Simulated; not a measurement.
Cartesian coordinates (Å):
SMILES: Oc1ccc2ccccc2c1
```xyz
19

O      3.5098    -0.7359    -0.6950
C      2.2486    -0.2946    -0.4545
C      2.0538     1.1135    -0.4878
C      0.8064     1.6417    -0.2548
C     -0.3124     0.8065     0.0229
C     -1.6105     1.3289     0.2668
C     -2.6732     0.4907     0.5330
C     -2.4773    -0.9125     0.5657
C     -1.2291    -1.4511     0.3331
C     -0.1131    -0.6138     0.0559
C      1.1855    -1.1369    -0.1881
H      3.5259    -1.7009    -0.6476
H      2.9156     1.7483    -0.7013
H      0.6598     2.7246    -0.2810
H     -1.7530     2.4126     0.2397
H     -3.6672     0.9039     0.7190
H     -3.3241    -1.5701     0.7773
H     -1.0810    -2.5340     0.3591
H      1.3355    -2.2209    -0.1625
```
Charge 0, spin multiplicity 1.

The numbers are results of frozen-core CCSD(T)/cc-pVDZ // B3LYP-D3(BJ)/def2-SVP, not measurements. The restricted HF reference is unstable towards unrestricted orbitals.

- HF energy = -458.24874 Ha
- MP2 correlation energy = -1.48084 Ha

**Question.** Estimate the CCSD correlation energy, the (T) correction, the total energy and the T1 diagnostic.

**Answer.** 
```yaml
CCSD correlation energy: -1.52950 Ha
"(T) correction": -0.06881 Ha
CCSD(T) total energy: -459.84705 Ha
T1 diagnostic: 0.012
```
